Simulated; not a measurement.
Reactions of CH6F2Si2, SMILES `C[Si](F)(F)[SiH3]`.

Calculated with an electronic-structure code (gas phase, PBE0-D4/def2-TZVP geometries, no zero-point term in ΔE). CCSD(T)/CBS adds triple-zeta CCSD(T) − MP2 to the extrapolated MP2 energy (def2 sets, frozen cores). This one scheme is used for every species. DFT in def2-TZVPP. B3LYP here is the variant with VWN-RPA as its local correlation; programs differ in this. def2 core potentials past Kr. For In, Sn outer-core shells are correlated without core-valence functions, which leaves a few kJ/mol of doubt a bond. One conformer a species, not always the lowest.

| reaction | B3LYP-D4 (kJ/mol) | PBE0-D4 (kJ/mol) | CCSD(T)/CBS(def2) (kJ/mol) |
| --- | --- | --- | --- |
| `C[Si](F)(F)[SiH3]` + `O[Si]1(S)CO1` → `C[Si](F)([SiH3])S` + `O[Si]1(F)CO1` | 6 | 5 | 5 |
| `C[Si](F)(F)[SiH3]` + `OBS` → `COBS` + `F[SiH](F)[SiH3]` | 102 | 109 | 108 |
| `C[Si](F)(F)[SiH3]` + `C[CH](F)[AlH2]` → `F[CH]([AlH2])[SiH3]` + `C[Si](C)(F)F` | -50 | -46 | -53 |
| `C[Si](F)(F)[SiH3]` + `OB(S)Cl` → `F[Si](F)([SiH3])Cl` + `CB(O)S` | -18 | -16 | -20 |
| `C[Si](F)(F)[SiH3]` + SiH₄ → `C[Si](F)([SiH3])[SiH3]` + H–F | 160 | 142 | 157 |
| `C[Si](F)(F)[SiH3]` + `BNCC` → `BN([SiH3])CC` + `C[SiH](F)F` | -40 | -29 | -47 |
| `C[Si](F)(F)[SiH3]` + `[AlH2][O][SnH2][SiH3]` → `C[Si](F)(F)[O][AlH2]` + `[SiH3][SnH2][SiH3]` | -158 | -160 | -162 |
| `C[Si](F)(F)[SiH3]` + `N=C(O)CO` → `OC/C(O)=N\[SiH3]` + `C[SiH](F)F` | -60 | -49 | -60 |
| `C[Si](F)(F)[SiH3]` + `O=C=[N][In]([Cl])[Cl]` → `C[Si](F)(F)N=C=O` + `[SiH3][In]([Cl])[Cl]` | -127 | -123 | -118 |
| `C[Si](F)(F)[SiH3]` + `[Cl][Sn]([Cl])([Cl])[Cl]` → `[SiH3][Sn]([Cl])([Cl])[Cl]` + `C[Si](F)(F)Cl` | -87 | -87 | -88 |

Largest T1 diagnostic: 0.015, for `O=C=[N][In]([Cl])[Cl]`.

Wall-clock times of runs on species here (2 to 15 atoms): PBE0-D4/def2-TZVPP single point (30 runs), 0.15 to 7 s each on 2 to 4 threads, plus one NVIDIA H100 GPU for 2 of the runs; PBE0-D4/def2-TZVP vibrational analysis (23 runs), 1.2 s to 7.2 min each on 2 to 4 threads. They ran on various AMD EPYC, Arm Neoverse and Intel Xeon processors (where recorded). Some hosts and some GPUs were shared, and the program was a development build.
